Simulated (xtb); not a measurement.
BiCl₂ (SMILES [Cl][Bi][Cl]), doublet, geometry from GFN2-xTB (such geometries of metal compounds can be far from the true shape) (the spin is typed, not shown lowest).

Here is a job for xtb.
```
$ xtb mol.xyz --gfn 2 --uhf 1 --vipea --json

# file mol.xyz
3

Bi     0.31935808    -0.02910973     0.37116121
Cl     0.59421202     0.41454246    -2.06120785
Cl    -2.15343088    -0.27241847     0.24906782
```

Task: What does this run give for the vertical electron affinity (with the method's empirical shift), vertical ionisation energy (with the method's empirical shift)?

Result: 
The vertical electron affinity (with the method's empirical shift) is 0.13 eV. The vertical ionisation energy (with the method's empirical shift) is 7.81 eV.
